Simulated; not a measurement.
The numbers below are computed, except where a source is named.
The astatine ion At68+, 17 electrons, occupied as [Ne] 3s2 3p5 (the NIST ground configuration).

Level of theory: scalar-relativistic Kohn-Sham, LDA (Slater exchange, VWN5 correlation), spin-polarised, spherical densities, finite nucleus; open shells are filled with parallel spins first (spin-orbit coupling, left out, can overturn this in heavy ions); Fermi nuclear charge, rms radius 5.5391 fm (a radial shooting solver on a logarithmic mesh with Libxc functionals).

Energy parts (Ry):
part                       energy
total                 -34797.7502
kinetic                41034.0702
electron-nucleus      -78730.3607
Hartree                 3283.7582
exchange-correlation    -385.2179

Orbitals (lengths in bohr, moments of r in powers of bohr):
1s up: occ. 1; eigenvalue (Ry) -7459.641; <1/r> 107.1
1s down: occ. 1; eigenvalue (Ry) -7459.289; <1/r> 107.1
2s up: occ. 1; eigenvalue (Ry) -1683.319; <1/r> 25.42
2s down: occ. 1; eigenvalue (Ry) -1683.036; <1/r> 25.42
2p up: occ. 3; eigenvalue (Ry) -1495.387; <1/r> 22.04
2p down: occ. 3; eigenvalue (Ry) -1495.034; <1/r> 22.04
3s up: occ. 1; eigenvalue (Ry) -665.6445; <1/r> 10.10
3s down: occ. 1; eigenvalue (Ry) -664.8740; <1/r> 10.10
3p up: occ. 3; eigenvalue (Ry) -611.1280; <1/r> 9.138
3p down: occ. 2; eigenvalue (Ry) -610.3563; <1/r> 9.135

The highest occupied level is 3p down at -8304.3 eV. Spin moment in Bohr magnetons: 1.

The run behind this took 0.11 s on one thread (processor not recorded).
